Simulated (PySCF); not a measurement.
CH₄O₂, SMILES C(O)O. Heavy atoms are numbered as in [OH:1][CH2:2][OH:3]. Hydrogens are named by the atom that carries them.

Coordinates come from a B3LYP-D3(BJ)/def2-TZVP optimisation. One conformer was computed; it need not be the lowest.

Computed with HF/def2-TZVPD (PySCF).

ESP charges are fitted to the potential on shells at 1.4 to 2.0 van der Waals radii. Atomic charges (e), one atom of each kind:

```json
[
 {"atom": "O1 (OH)", "meta-Löwdin": "-0.58", "ESP fit": "-0.68", "IAO": "-0.61"},
 {"atom": "C2 (CH2)", "meta-Löwdin": "0.29", "ESP fit": "0.37", "IAO": "0.25"},
 {"atom": "H on O1", "meta-Löwdin": "0.34", "ESP fit": "0.44", "IAO": "0.36"},
 {"atom": "H on C2", "meta-Löwdin": "0.09", "ESP fit": "0.06", "IAO": "0.12"}
]
```
